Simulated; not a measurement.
Relative stability

The two ends of one reaction step of C₂H₈MgO, singlet (PBE0-D4/def2-TZVP).

A:

```json
{"atom": "Mg1", "x (Å)": "0.7854", "y (Å)": "0.6605", "z (Å)": "0.4179"}
{"atom": "O2", "x (Å)": "0.9547", "y (Å)": "2.1719", "z (Å)": "-0.5369"}
{"atom": "C3", "x (Å)": "0.7940", "y (Å)": "-0.9827", "z (Å)": "1.6875"}
{"atom": "H4", "x (Å)": "-0.7712", "y (Å)": "0.7896", "z (Å)": "-1.4889"}
{"atom": "C5", "x (Å)": "-1.2560", "y (Å)": "-0.1816", "z (Å)": "-1.3410"}
{"atom": "H6", "x (Å)": "1.4224", "y (Å)": "2.9944", "z (Å)": "-0.6204"}
{"atom": "H7", "x (Å)": "1.5762", "y (Å)": "-0.9163", "z (Å)": "2.4499"}
{"atom": "H8", "x (Å)": "-0.1602", "y (Å)": "-1.0886", "z (Å)": "2.2142"}
{"atom": "H9", "x (Å)": "0.9588", "y (Å)": "-1.9147", "z (Å)": "1.1368"}
{"atom": "H10", "x (Å)": "-1.7124", "y (Å)": "-0.2563", "z (Å)": "-0.3515"}
{"atom": "H11", "x (Å)": "-0.5484", "y (Å)": "-1.0014", "z (Å)": "-1.4792"}
{"atom": "H12", "x (Å)": "-2.0433", "y (Å)": "-0.2748", "z (Å)": "-2.0884"}
```

B:

```
atom    x (Å)    y (Å)    z (Å)
 Mg1  -0.0844  -0.2772   0.0302
  O2   0.5712   1.7099  -0.2749
  C3   0.9614  -0.7785   1.7901
  H4   0.2938   2.2966  -0.9829
  C5  -1.4051  -0.5769  -1.5842
  H6   1.1704   2.1838   0.3074
  H7   2.0505  -0.7299   1.6617
  H8   0.7198  -0.1115   2.6279
  H9   0.7401  -1.7945   2.1361
 H10  -2.4440  -0.3475  -1.3164
 H11  -1.4036  -1.6156  -1.9345
 H12  -1.1701   0.0411  -2.4606
```

Computed with an electronic-structure code (basis: def2-TZVPP); correlated methods freeze the cores. The outer core shell of Li, Na, Mg and K is correlated. The def2 sets are not built for correlating such inner shells, so the correlated values are less sure here. B3LYP uses VWN-RPA correlation.

Problem. Which structure is lower at CCSD(T), and by how much? (Judge from chemistry; the value comes from the calculation.)

Solution. By the calculation: A, by 0.888 eV (electronic energy, against the other). By their contacts, A is a complex of CH₄MgO ([CH3][Mg][OH]) + CH₄ and B is C₂H₈MgO ([CH3][Mg]([CH3])[OH2]).

All methods give the same order:

| method | E(B) − E(A) (eV) |
| --- | --- |
| SPW92 | 0.828 |
| PBE-D4 | 0.902 |
| BLYP-D4 | 0.996 |
| r2SCAN-D4 | 0.942 |
| B97M-V | 0.905 |
| PBE0-D4 | 0.875 |
| B3LYP-D4 | 0.967 |
| r2SCAN0-D4 | 0.909 |
| BHLYP-D4 | 0.946 |
| CAM-B3LYP-D4 | 0.961 |
| wB97X-V | 0.932 |
| wB97M-V | 0.898 |
| B2PLYP | 0.962 |
| PBE-QIDH | 0.887 |
| RPA on PBE | 0.875 |
| HF | 0.937 |
| MP2 | 0.939 |
| CCSD | 0.896 |
| CCSD(T) | 0.888 |

The T1 diagnostic stays at or below 0.010.

Labels in which every atom is bracketed show which atoms are joined, not bond orders.

For scale, one of the runs: CCSD(T)/def2-TZVPP, 237 basis functions (an equivalent command: `dft run in.yaml --threads 4`). Hardware: 4 CPU threads, shared host. Wall time 120 s; peak host memory 4.9 GiB.
